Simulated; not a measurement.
Reactions of C$_{2}$H$_{6}$GeSi, SMILES `C#C[SiH2][GeH3]`.

Program: an electronic-structure code. Geometries: PBE0-D4/def2-TZVP. ΔE: electronic, gas phase. CBS: MP2 limit from def2 TZ/QZ plus the TZ coupled-cluster correction, frozen cores. This one scheme is used for every species. Elements past krypton have def2 core potentials. For Ge, Sn outer-core shells are correlated without core-valence functions, which leaves a few kJ/mol of doubt a bond. Scalar relativity is left out up to krypton. Each species was taken in one conformer, which may not be the lowest.

```
                                                                   reaction  CCSD(T)/CBS(def2) (kJ/mol)
     `C#C[SiH2][GeH3]` + `N[SiH](O)F` → `O[SiH](F)[NH][GeH3]` + `C#C[SiH3]`                           9
                                 `C#C[SiH2][GeH3]` → `C#C[SiH3]` + `[GeH2]`                           ?
          `C#C[SiH2][GeH3]` + `[SiH3]S` → `S[SiH2][SiH2][GeH3]` + acetylene                          25
                      `C#C[SiH2][GeH3]` + H–F → `F[SiH2][GeH3]` + acetylene                         -81
                      `C#C[SiH2][GeH3]` + H₂S → `S[SiH2][GeH3]` + acetylene                         -19
`C#C[SiH2][GeH3]` + `N=C1O[SiH2]1` → `[GeH3]/[N]=C1\O[SiH2]1` + `C#C[SiH3]`                           ?
                              `C#C[SiH2][GeH3]` + H–F → `C#C[SiH2]F` + GeH₄                        -114
  `C#C[SiH2][GeH3]` + `O[SiH](Cl)Cl` → `Cl[SiH](Cl)[O][GeH3]` + `C#C[SiH3]`                           ?
    `C#C[SiH2][GeH3]` + `[CH3][SnH3]` → `C#[C][SnH2][CH3]` + `[SiH3][GeH3]`                          10
```

Q: Fill in the missing values. (Estimate.)

A: The calculation gave: `C#C[SiH2][GeH3]` → `C#C[SiH3]` + `[GeH2]`: +187.3 kJ/mol; `C#C[SiH2][GeH3]` + `N=C1O[SiH2]1` → `[GeH3]/[N]=C1\O[SiH2]1` + `C#C[SiH3]`: +4.9 kJ/mol; `C#C[SiH2][GeH3]` + `O[SiH](Cl)Cl` → `Cl[SiH](Cl)[O][GeH3]` + `C#C[SiH3]`: -24.8 kJ/mol.

Largest T1 diagnostic: 0.017, for `N=C1O[SiH2]1`.

Wall times of runs on species here (2 to 12 atoms): PBE0-D4/def2-TZVP relaxation (21 runs), 0.6 to 76 s each on 2 to 4 threads, plus one NVIDIA H100 GPU for one of the runs; PBE0-D4/def2-TZVP vibrational analysis (19 runs), 1.2 s to 4.4 min each on 2 to 4 threads, plus one NVIDIA H100 GPU for one of the runs. They ran on various AMD EPYC and Arm Neoverse processors (where recorded). Some hosts and some GPUs were shared, so the times are rough. The program was a development build.
